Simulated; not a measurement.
Fractional charge and spin in the 6s shell of berkelium: the spin-up occupation runs from 0 to 1 and the spin-down occupation from 0 to 1; the fullest corner is Bk3+, [Xe] 4f14 5d10 5f(up 4, down 4) 6p6 6s(up 1, down 1). Calculated with a radial shooting solver on a logarithmic mesh with Libxc functionals: scalar-relativistic Kohn-Sham, BLYP, spin-polarised, spherical densities, finite nucleus; Fermi nuclear charge, rms radius of each element as measured or else 0.836 A^(1/3) + 0.57 fm. Energy (eV) minus the two flat planes that join the four corners (they meet along the diagonal where the two added fractions sum to one electron); zero is where a piecewise linear energy would lie.

down \ up       0     0.5       1
0           0.000  -1.863   0.000
0.5        -1.863   0.201  -1.780
1           0.000  -1.780   0.000

Corners above the fullest one (they belong to Bk4+ and the next ion): (up 1, down 0) 89.051 eV, (up 0, down 1) 89.051 eV, (up 0, down 0) 193.48 eV. With half an added electron in each spin the energy lies 0.201 eV from the planes, and with half an added electron in spin up alone -1.863 eV. The planes are only a guide here: the flat-plane condition holds for ground states with one frontier orbital, while this shell lies below other occupied shells, so the corners above the fullest one are inner-hole states and not the ground states of those ions.

Timing: 6 timed runs behind this took 0.42 to 0.46 s of wall time each (median 0.45 s), on one thread (processor not recorded).
